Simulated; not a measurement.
Reactions of C4H6S, SMILES `C=C(C)C=S`.

Gas-phase electronic energies from the program, PBE0-D4/def2-TZVP geometries. CBS: MP2 limit from def2 TZ/QZ plus the TZ coupled-cluster correction, frozen cores. This one scheme is used for every species. DFT in def2-TZVPP. Each species was taken in one conformer, which may not be the lowest.

```csv
reaction,r2SCAN-D4 (kJ/mol),MP2/CBS(def2) (kJ/mol)
`C=C(C)C=S` + SiH₄ → `C=C([SiH3])C=S` + CH₄,-12,-17
`C=C(C)C=S` → `C1=CSCC1`,-46,-56
`C=C(C)C=S` + `[SiH3][SiH2]S` → `CS[SiH2][SiH3]` + `C=CC=S`,28,30
`C=C(C)C=S` + H₂S → `S=CS` + `C=CC`,15,22
`C=C(C)C=S` + HCl → `C=C(C)Cl` + `C=S`,71,70
`C=C(C)C=S` + `C=C(O)O` → `C=C(O)OC` + `C=CC=S`,56,63
```

(1) Give the CCSD(T)/CBS values in the same order. (Estimate.)

Largest T1 diagnostic: 0.018, for `S=CS`.

Results:

(1) The calculation gave: -16, -48, 27, 22, 64, 56 kJ/mol.

Wall times of runs on species here: PBE0-D4/def2-TZVP vibrational analysis (13 runs), 1.5 s to 2.5 min each. They ran on 2 to 4 threads of Arm Neoverse V1 or Arm Neoverse V2 (where recorded). Some shared hosts; development build.
